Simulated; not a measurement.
K4+, 15 electrons, occupied as [Ne] 3s2 3p3. Method: scalar-relativistic Kohn-Sham, LDA (Slater exchange, Perdew-Wang correlation), spin-polarised, spherical densities, finite nucleus; open shells are filled with parallel spins first; Fermi nuclear charge, rms radius 3.4349 fm; computed with a radial shooting solver on a logarithmic mesh with Libxc functionals.

Local quantities along the radius. ELF = 1/(1 + alpha^2) is the electron localisation function; alpha = (tau - tau_W)/tau_unif compares the Pauli kinetic energy density with that of the uniform gas (summed over spins); -r V(r) is the screened charge that the Kohn-Sham potential of spin up presents (atomic units); s = |grad rho|/(2 (3 pi^2)^(1/3) rho^(4/3)) is the reduced gradient; 4 pi r^2 rho is in e/bohr. tau is taken from the large components.

r (bohr)    ELF    alpha  -r V(r)       s  4 pi r^2 rho
0.002982  1.000  0.01232    18.83  0.4421        0.4794
0.003336  1.000  0.01245    18.81  0.4376        0.5906
0.003761  1.000  0.01263    18.79  0.4337        0.7370
0.004207  1.000  0.01284    18.76  0.4309        0.9046
0.004743  1.000  0.01312    18.73  0.4288         1.124
0.005348  1.000  0.01347    18.70  0.4277         1.393
0.005981  1.000  0.01386    18.66  0.4274         1.698
0.006744  1.000  0.01437    18.61  0.4279         2.092
0.007604  1.000  0.01497    18.57  0.4294         2.569
0.008505  1.000  0.01565    18.51  0.4316         3.099
0.009589  1.000  0.01652    18.45  0.4350         3.772
0.01073   1.000  0.01749    18.38  0.4390         4.510
0.01209   1.000  0.01876    18.30  0.4445         5.432
0.01363   1.000  0.02030    18.22  0.4512         6.498
0.01525   1.000  0.02207    18.12  0.4587         7.631
0.0172    0.999  0.02442    18.01  0.4682         8.993
0.01939   0.999  0.02738    17.89  0.4795         10.50
0.02169   0.999  0.03087    17.76  0.4919         12.02
0.02445   0.999  0.03569    17.61  0.5072         13.74
0.02735   0.998  0.04156    17.45  0.5239         15.38
0.03083   0.998  0.04991    17.27  0.5447         17.12
0.03477   0.996  0.06134    17.06  0.5688         18.76
0.03889   0.994  0.07609    16.85  0.5947         20.10
0.04384   0.990  0.09846    16.61  0.6265         21.23
0.04904   0.984   0.1286    16.36  0.6600         21.93
0.05529   0.970   0.1764    16.07  0.6998         22.20
0.06234   0.941   0.2494    15.77  0.7423         21.95
0.06973   0.889   0.3531    15.46  0.7817         21.27
0.07862   0.786   0.5213    15.10  0.8174         20.13
0.08864   0.628   0.7699    14.72  0.8352         18.75
0.09915   0.462    1.079    14.34  0.8210         17.46
0.1118    0.324    1.443    13.91  0.7572         16.33
0.125     0.258    1.696    13.49  0.6499         15.74
0.141     0.251    1.728    13.02  0.5081         15.80
0.159     0.308    1.499    12.54  0.3834         16.62
0.1778    0.417    1.182    12.06  0.3135         17.97
0.2005    0.568   0.8725    11.54  0.2939         19.74
0.226     0.702   0.6520    11.01  0.3183         21.42
0.2528    0.786   0.5213    10.51  0.3674         22.45
0.285     0.837   0.4409    9.973  0.4397         22.57
0.3188    0.857   0.4078    9.484  0.5233         21.57
0.3595    0.854   0.4143    8.976  0.6315         19.30
0.4053    0.812   0.4806    8.491  0.7614         16.13
0.4533    0.706   0.6453    8.060  0.8984         12.82
0.5111    0.474    1.053    7.621   1.034         9.492
0.5717    0.242    1.771    7.238   1.075         7.051
0.6446    0.132    2.562    6.864  0.9148         5.421
0.7268    0.150    2.380    6.535  0.5937         4.784
0.8129    0.302    1.520    6.262  0.3845         4.815
0.9166    0.606   0.8057    5.992  0.3567         5.090
1.033     0.816   0.4753    5.740  0.4555         5.200
1.156     0.886   0.3591    5.520  0.6034         4.926
1.303     0.902   0.3293    5.305  0.8069         4.205
1.458     0.890   0.3518    5.125   1.052         3.270
1.644     0.847   0.4243    4.953   1.410         2.217
1.853     0.756   0.5676    4.796   1.932         1.317
2.073     0.601   0.8155    4.662   2.667        0.7119
2.337     0.361    1.330    4.526   3.918        0.3168
2.635     0.145    2.429    4.402   6.041        0.1189
2.947     0.042    4.756    4.299   9.517       0.04026
3.323     0.008    11.12    4.205   16.47       0.01034
3.717     0.001    28.05    4.135   29.31      0.002367
4.191     0.000    88.48    4.080   58.78     0.0003826

On this mesh the ELF has minima near r = 0.14, 0.64 bohr, which separate the shells, and maxima near 0.32 (0.86), 1.3 (0.90).

Run time: the run behind this took 0.12 s (wall time) on one thread of Arm Neoverse N1. The host was shared with other jobs, which can slow a run.
